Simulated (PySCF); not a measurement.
## Ionisation energy of Np(53+) by level of theory

Np(53+) [Kr] 4d4 (5D) → Np(54+) [Kr] 4d3 (4F), as a difference of total energies. Computed with PySCF 2.14 in an even-tempered Gaussian basis (18 s from 7.4 bohr⁻², ratio 2.5; 14 p from 9.7 bohr⁻², ratio 2.5; 8 d from 9.7 bohr⁻², ratio 2.5; 4 f from 41 bohr⁻², ratio 2.7; 3 g from 62 bohr⁻², ratio 2.7), with scalar relativity by spin-free X2C-1e. Correlated levels: outer shells: [Ar] 3d10 frozen; virtual orbitals above 40 to 60 times the deepest correlated orbital energy dropped. The calculations carry no spin-orbit coupling.

| method | ionisation energy (eV) |
| --- | --- |
| UHF | 3150.8 |
| B2PLYP | 3151.5 |
| PW91 | 3152.0 |
| MP2 (outer shells) | 3150.9 |
| SCS-MP2 (outer shells) | 3150.6 |

Spin-orbit coupling is strong in these open shells (close to jj coupling). The scalar numbers leave it out and a first-order estimate fails, so it can dominate the gap to the real levels.

Breit and QED terms and the two-electron picture change are absent.

For comparison: 3181 ± 5 eV (theoretical estimate listed by NIST; NIST Atomic Spectra Database, ionization energies).
